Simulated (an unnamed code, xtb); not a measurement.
One start, two levels: GeH3(tBu) (intended: SMILES C[C](C)(C)[GeH3]), every atom displaced at random, sigma 0.20 A.

```xyz
17

Ge    -1.4846     1.1779     0.0169
C     -0.0257     0.1721    -0.3961
C      1.4220     0.6716     0.7187
C      0.6469    -0.3712    -1.3058
C     -0.2471    -1.3725     0.6385
H     -1.1230     2.7049    -0.1926
H     -2.4250     0.2882    -1.1091
H     -2.1583     0.8201     1.9173
H      2.1217    -0.0955     0.8339
H      1.4789     1.7488     0.6461
H      0.6666     0.5484     1.8106
H      0.7396     1.0425    -1.3539
H     -0.2395    -0.7806    -2.1666
H      1.5012    -0.4835    -1.5769
H     -1.2856    -2.2784    -0.3676
H     -0.3596    -1.4568     1.4823
H      0.7717    -2.3360     0.4043
```
Charge 0, spin multiplicity 1.

With GFN2-xTB in xtb the first stationary point (minimum) lies 360.5 kcal/mol below the start; the intended bonds are there; point group C3v.

**Question.** What does PBE0/def2-TZVP, restricted in the unnamed code give from the same start?

**Answer.** The same connectivity: the first stationary point (minimum) lies 381.2 kcal/mol below the start; the intended bonds are there; point group C3v.
Distances (Å): Ge1–C2 1.982, Ge1–H6 1.542, Ge1–H7 1.542, Ge1–H8 1.542, C2–C3 1.525, C2–C4 1.525, C2–C5 1.525, C3–H9 1.097, C3–H10 1.094, C3–H11 1.094, C4–H12 1.094, C4–H13 1.094, C4–H14 1.097, C5–H15 1.094 (the first ones only); angles (°): C2–Ge1–H6 110.3, C2–Ge1–H7 110.3, C2–Ge1–H8 110.3, H6–Ge1–H7 108.6, H6–Ge1–H8 108.6, H7–Ge1–H8 108.6, Ge1–C2–C3 109.0, Ge1–C2–C4 109.0, Ge1–C2–C5 109.0, C3–C2–C4 110.0, C3–C2–C5 110.0, C4–C2–C5 110.0, C2–C3–H9 110.1, C2–C3–H10 111.9 (the first ones only). The multiplicity was held at 1; other spin states were not compared, and one may lie lower. Bonds are judged by distance (1.2 times the sum of covalent radii, 1.32 for bridging hydrogen, 1.5 where pieces are held stiffly; atoms across a flat four-ring of two O, N, S or halogen bridges, and doubly bridged s-block atoms, are not joined).
